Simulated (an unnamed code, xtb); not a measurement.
Breaking the N5–H6 bond in H6InN (SMILES N.[InH3]) (multiplicity 1 held, fragments rigid). Energies count from the point at 1.014 Å.
Geometry at that point (charge 0, multiplicity 1):
```xyz
8

In    -0.320    -0.050     0.236
H      0.540    -0.803     1.550
H     -0.724     1.640     0.353
H     -1.211    -1.054    -0.872
N      1.619     0.251    -1.196
H      1.356     0.696    -2.069
H      2.048    -0.642    -1.414
H      2.315     0.833    -0.743
```

Restricted levels (R-, RO-) in cc, def2 and unpolarised 6-31G sets keep to the state of the molecule at rest. Active spaces are followed from a long bond inwards. Curves can end on different states.

Correlated levels freeze the cores. Filled d and f shells under p-block atoms count as core.

The values were computed with the unnamed code with Gaussian orbitals; xtb for the GFN methods. Values without a source in brackets are computed. In def2 rows elements past Kr take small-core potentials, without spin–orbit coupling. The GFN methods have no spin term and hold the electronic entropy of 300 K.

### Question
One of these levels gives 106.59 kcal/mol for the energy at R = 3.245 Å. Which one is it?
A. R-HF/def2-SVP
B. CASSCF(2,2)/def2-SVP
C. GFN2-xTB

### Answer
B, CASSCF(2,2)/def2-SVP. The others give 121.71 (GFN2-xTB), 213.63 (R-HF/def2-SVP)

Doubts at one or more of the structures used: a restricted determinant that unrestricted orbitals would lower (R-HF/def2-SVP).
